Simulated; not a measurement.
Results of a calculation; reference values are marked as such.
Np, 93 electrons, occupied as [Rn] 5f4 6d1 7s2. Level of theory: Dirac Kohn-Sham, PBE, spin-unpolarised, spherical densities, point nucleus; open shells are shared between the two j in proportion to 2j + 1; speed of light set to 685.18 atomic units (5 times the physical value, a model run) (a radial shooting solver on a logarithmic mesh with Libxc functionals).

Spin-orbit splittings of the eigenvalues, e(l+1/2) - e(l-1/2), with zeta = 2 splitting/(2l+1) and mean radii in bohr:

shell  occ.  splitting (eV)  zeta (eV)  <r> j=l-1/2  <r> j=l+1/2
2p        6           116.5      77.68      0.05690      0.05727
3p        6           26.40      17.60       0.1596       0.1602
3d       10           7.289      2.916       0.1387       0.1389
4p        6           6.834      4.556       0.3581       0.3593
4d       10           1.722     0.6887       0.3551       0.3556
4f       14          0.5008     0.1431       0.3418       0.3420
5p        6           1.637      1.091       0.7704       0.7731
5d       10          0.3417     0.1367       0.8583       0.8594
5f        4         0.04855    0.01387        1.254        1.255
6p        6          0.2587     0.1724        1.857        1.865
6d        1         0.02475   0.009900        2.935        2.942
7p        0         0.01704    0.01136        6.013        6.041

The run behind this took 0.32 s of wall time on one thread of Arm Neoverse N1. The host was shared, so the time is rough.
